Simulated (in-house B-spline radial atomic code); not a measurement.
**wB97X excitations of the uranium ion U⁶⁺**

Method: wB97X. Computed with an all-electron radial atomic-structure program (B-spline basis): linear response of the closed shell [Xe] 4f14 5d10 6s2 6p6 with the functional's adiabatic kernel; scalar-relativistic (spin-free one-electron X2C), finite nucleus, no spin-orbit coupling, no double excitations, S, P, D and F terms only; shells from n = 4 respond. Only terms of natural parity with L up to 3 were computed.

Spin-orbit coupling is strong here, so these LS terms don't match observed levels.

Command:
```bash
python run_td.py task.json out
```
Settings (radii: box in bohr, nucleus in fm):
```
Z                        92
electrons                86
configuration            [Xe] 4f14 5d10 6s2 6p6
hamiltonian              x2c
method                   wb97x
box_radius               14.35
rms_radius               5.8571
intervals                69
```

Run time, properties included: 3.9 s on 1 thread of AMD EPYC 9R45 96-Core Processor (Zen 5), on a shared host.

The lowest states, in the order of their Tamm-Dancoff energies; the method's threshold (minus the highest occupied level) is 90.48 eV. Labels give the largest channel, * marks a mixed state, and oscillator strengths are full-response dipole values. Semilocal kernels can invert the small singlet-triplet splittings of Rydberg terms. Energies in eV:

```tsv
state	full response	Tamm-Dancoff	oscillator strength
6p → 5f 3D	13.628	13.717	-
6p → 5f 1D	16.792	17.032	-
6p → 6d 3P	?	?	-
6p → 6d 3F	29.084	29.185	-
6p → 6d 1F	30.58	30.61	-
6p → 6d 1P	35.30	36.15	4.64
6p → 7s 3P	37.47	37.48	-
6p → 7s 1P	37.95	38.05	2.65
6s → 5f 3F	42.86	42.91	-
6s → 5f 1F	44.50	44.54	-
6p → 7p 3S	46.13	46.16	-
6p → 7p 3D	46.73	46.75	-
6p → 7p 1D	46.82	46.84	-
6p → 7p 1S	48.37	48.52	-
6p → 6f 3D	54.92	54.93	-
6p → 6f 1D	?	?	-
```

(1) Where does 6p → 6d 3P lie?

(2) Where does 6p → 6f 1D lie?

(3) How large is the singlet-triplet splitting of 6p → 5f (D terms) in Tamm-Dancoff?

(4) What polarisabilities and dispersion coefficient does the method give?

## Answers

(1) At 28.783 eV in full response, 28.852 eV in Tamm-Dancoff.

(2) At 55.35 eV in full response, 55.38 eV in Tamm-Dancoff.

(3) 3.31 eV, from the unrounded values.

(4) Dipole 4.951 bohr³, quadrupole 15.74 bohr⁵, C6 29.61 hartree·bohr⁶ for two such species.
